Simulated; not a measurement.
Values are calculated unless marked as measured or tabulated.
Ho2+, 65 electrons, occupied as [Xe] 4f10.5 6p0.5 (fractional occupations, a model configuration). Code: a radial shooting solver on a logarithmic mesh with Libxc functionals. Model: scalar-relativistic Kohn-Sham, exchange-only PBE, spin-polarised, spherical densities, point nucleus; open shells are filled with parallel spins first (spin-orbit coupling, left out, can overturn this in heavy ions).

Unscreened Slater integrals over Kohn-Sham orbitals (eV). They are taken over the spin-up orbitals.

integral,value
"F0(6p,6p)",5.9939
"F2(6p,6p)",3.2890
"F0(6p,4f)",7.9030
"F2(6p,4f)",0.99647
"G2(6p,4f)",0.27560
"G4(6p,4f)",0.24686
"F0(6p,5p)",7.5595
"F2(6p,5p)",1.8061
"G0(6p,5p)",0.36653
"G2(6p,5p)",0.49119
"F0(6p,5s)",7.6758
"G1(6p,5s)",0.60239
"F0(4f,4f)",31.696
"F2(4f,4f)",14.777
"F4(4f,4f)",9.2166
"F6(4f,4f)",6.6155
"F0(4f,5p)",19.837
"F2(4f,5p)",6.7580
"G2(4f,5p)",3.5895
"G4(4f,5p)",2.7424
"F0(4f,5s)",22.483
"G3(4f,5s)",4.2354
"F0(5p,5p)",16.519
"F2(5p,5p)",8.8708
"F0(5p,5s)",17.763
"G1(5p,5s)",11.805
"F0(5s,5s)",19.416

Derived for the open shells (J is the average intra-shell exchange parameter used in DFT+U). 4f: F4/F2 = 0.624, F6/F2 = 0.448, J = (286 F2 + 195 F4 + 250 F6)/6435 = 1.193 eV. 6p: J = F2/5 = 0.6578 eV.

The run behind this took 0.48 s (wall time) on one thread (processor not recorded).
